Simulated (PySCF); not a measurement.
A side-by-side comparison of computed properties.

First species: C4H11F3OSi2.
Cartesian coordinates in Å at the GFN2-xTB level; atoms count from 1:
```
atom  x, y, z in Å
C1     2.3965   -1.2349    0.8273
O2     1.1361   -0.9465    0.2733
Si3    0.6185    0.2711   -0.6470
C4    -1.2655    0.1928   -0.6227
C5    -1.7685   -0.8861   -1.5852
Si6   -2.0145   -0.0626    1.1286
C7     1.2263    1.9262    0.1970
F8     1.0881    1.9094    1.5412
F9     0.6011    3.0429   -0.2243
F10    2.5462    2.1382   -0.0238
H11    2.2521   -2.0012    1.5884
H12    2.8346   -0.3476    1.2850
H13    3.0713   -1.6075    0.0557
H14    1.2699    0.3412   -1.9603
H15   -1.6310    1.1569   -0.9894
H16   -1.4067   -1.8652   -1.2824
H17   -1.4227   -0.6982   -2.6000
H18   -2.8563   -0.9143   -1.5987
H19   -1.5887   -1.3578    1.6598
H20   -1.6221    1.0334    2.0114
H21   -3.4737   -0.0733    0.9657
```

Second species: CH₁₄OSi₅.
Bonds: O1–Si2, Si2–C3, C3–Si4, Si4–Si5, Si4–Si6, Si4–Si7. Hydrogens: H8 on O1; H9, H10 on Si2; H11, H12 on C3; H13, H14, H15 on Si5; H16, H17, H18 on Si6; H19, H20, H21 on Si7.

Levels: PBE0/pcSseg-1 for dipole moment, HOMO energy, LUMO energy and HOMO–LUMO gap; GFN2-xTB for rotational constant A and rotational constant C. Geometries: GFN2-xTB. All species are isolated and taken at one optimised geometry, non-relativistic unless stated. Electronic properties by PySCF.

Dipoles, sizes and rotational constants follow the conformer. The torsions of the flexible species, by atom-mapped SMILES:
- `[CH3:1][O:2][Si@@H:3]([C@@H:4]([CH3:5])[SiH3:6])[C:7]([F:8])([F:9])[F:10]`: C1–O2–Si3–C4 -166°, O2–Si3–C4–C5 -79°, O2–Si3–C7–F8 -42°
- `[OH:1][SiH2:2][CH2:3][Si:4]([SiH3:5])([SiH3:6])[SiH3:7]`: O1–Si2–C3–Si4 46°, Si2–C3–Si4–Si5 -61°, H–O1–Si2–C3 63°

Values for the first species:

| Item | Value |
| --- | --- |
| Dipole moment | 2.38 D |
| HOMO energy | -8.43 eV |
| LUMO energy | 0.38 eV |
| HOMO–LUMO gap | 8.81 eV |
| Rotational constant A | 1.165 GHz |
| Rotational constant C | 0.600 GHz |

Problem. Estimate the same properties for the second species, and the change in each.

Solution. 
| property | first | second | second less first |
| --- | --- | --- | --- |
| dipole moment | 2.38 D | 1.64 D | -0.74 D |
| HOMO energy | -8.43 eV | -7.89 eV | +0.54 eV |
| LUMO energy | 0.38 eV | -0.74 eV | -1.12 eV |
| HOMO–LUMO gap | 8.81 eV | 7.15 eV | -1.66 eV |
| rotational constant A | 1.165 GHz | 1.057 GHz | -0.108 GHz |
| rotational constant C | 0.600 GHz | 0.586 GHz | -0.014 GHz |

On the first: In atomic units the dipole is 0.94 e·bohr (1 au = 2.5417 D).

On the second: A dipole of 1.64 D is allowed in C1, and pure rotational transitions are dipole-allowed. In atomic units the dipole is 0.64 e·bohr (1 au = 2.5417 D).

Cost: of two timed runs behind this (PBE0/pcSseg-1 NMR shielding; inputs of 21 atoms), the shorter took 2.5 min of wall time and the longer 2.7 min, on one thread of AMD EPYC 7571 or Intel Xeon at 2.5 GHz. The hosts were shared with other jobs.
